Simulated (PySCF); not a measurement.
# XPS shifts beside NMR shieldings

AlMe2(acnac), C₇H₁₄AlNO.
Structure used (PBE0-D3(BJ)/def2-SVP), in Å, numbered top down from 1:
```
atom  x, y, z in Å
Al1    1.1798    0.1428    0.8899
C2     0.9102    0.2080    2.8373
H3    -0.1578    0.2507    3.1109
H4     1.3957    1.0919    3.2861
H5     1.3396   -0.6732    3.3461
C6     3.0056    0.1594    0.1607
H7     3.0186    0.1661   -0.9425
H8     3.5905   -0.7189    0.4866
H9     3.5676    1.0477    0.4974
O10    0.1312    1.4145    0.0552
C11   -0.8928    1.2731   -0.6998
C12   -1.5129    2.5484   -1.1787
C13   -1.4223    0.0408   -1.0751
C14   -0.8908   -1.2066   -0.6712
C15   -1.5615   -2.4599   -1.1588
N16    0.1578   -1.3199    0.1164
H17   -2.3799    2.3819   -1.8293
H18   -1.8170    3.1482   -0.3068
H19   -0.7542    3.1363   -1.7178
H20   -2.2954    0.0341   -1.7258
H21   -2.3662   -2.2472   -1.8725
H22   -1.9898   -3.0106   -0.3061
H23   -0.8264   -3.1207   -1.6441
H24    0.4127   -2.2873    0.3016
```

Binding energies: delta-SCF UKS SCAN, pcX-2 on the ionised atom, pcseg-1 elsewhere, spin-free X2C (PySCF 2.14.0). Shieldings: GIAO B3LYP/pcSseg-1 (pcSseg-2 on Al), non-relativistic, same geometry.

| atom | C 1s (eV) |
| --- | --- |
| C2 | 288.67 |
| C12 | 290.89 |
| C13 | 289.86 |
| C14 | 292.16 |
| C15 | 291.31 |

Question: What are the absolute isotropic shieldings of these atoms?

Answer: 
```tsv
atom	environment	C 1s (eV)	isotropic shielding (ppm)
C2	carbon bonded to Al and 3 H	288.67	190.7
C13	carbon bonded to 2 C and H	289.86	77.9
C12	carbon bonded to C and 3 H	290.89	150.9
C15	carbon bonded to C and 3 H	291.31	151.5
C14	carbon bonded to 2 C and N	292.16	-0.3
```

Question: Among the listed atoms, is the one with the highest binding energy also the least shielded?

Answer: Yes: C14 has both (292.16 eV, -0.3 ppm).

By binding energy: C2 < C13 < C12 < C15 < C14. By shielding: C14 < C13 < C12 < C15 < C2.

Of atoms equivalent by bonding only the ionised one is listed; its partners' own values can differ in this conformer. Spin contamination (⟨S²⟩ against 0.75 for a pure doublet) is marked for C 1s of C14 (0.87), which makes this value less certain. The structure is a single PBE0-D3(BJ)/def2-SVP conformer in the gas phase; no vibrational or solvent corrections.

Timing: of two timed runs behind this (inputs of 24 atoms), the shorter needed 42 s of wall time and the longer 3.1 min, on 2 threads of Intel Xeon Platinum 8375C. For example: B3LYP/pcSseg-1 Al:pcSseg-2 NMR shielding, 42 s. The hosts were shared, so the times are rough.
